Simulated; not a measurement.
The B1–H2 bond of BFH4O (SMILES BF.O) is stretched (multiplicity 1, the rest rigid).
Geometry at rest (charge 0, multiplicity 1):
```xyz
7

B     -0.6971     0.2421     0.1535
H     -0.9335     0.3911     1.3210
H     -1.5498    -0.1785    -0.5795
F      0.1568     1.1684    -0.4011
O      0.3463    -1.1962     0.2463
H      1.1241    -0.9713     0.7764
H      0.6629    -1.3976    -0.6458
```

Frozen-core correlation.

Codes used: unnamed code (Gaussian basis) for Hartree–Fock, density functionals and correlated methods.

FIC-MRCISD+Q on CASSCF(2,2)/cc-pVTZ, total energies (hartree):

| R (Å) | CASSCF | MRCISD | weight c² of the reference |
|---|---|---|---|
| 1.201 | -201.450206 | -202.020690 | 0.89740 |
| 2.101 | -201.360999 | -201.922448 | 0.89762 |
| 3.842 | -201.293657 | -201.848687 | 0.89951 |

### Question
Add the Davidson correction (E_MRCISD − E_CASSCF)(1 − c²)/c² and give the energies above the first point at the three levels.

### Answer

Corrections (hartree): -0.065221, -0.064034, -0.062003. Above the first point (kcal/mol):
- R = 2.101 Å: CASSCF 56.0, MRCISD 61.6, with the correction 62.4
- R = 3.842 Å: CASSCF 98.2, MRCISD 107.9, with the correction 110.0

The program is a first-principles code.
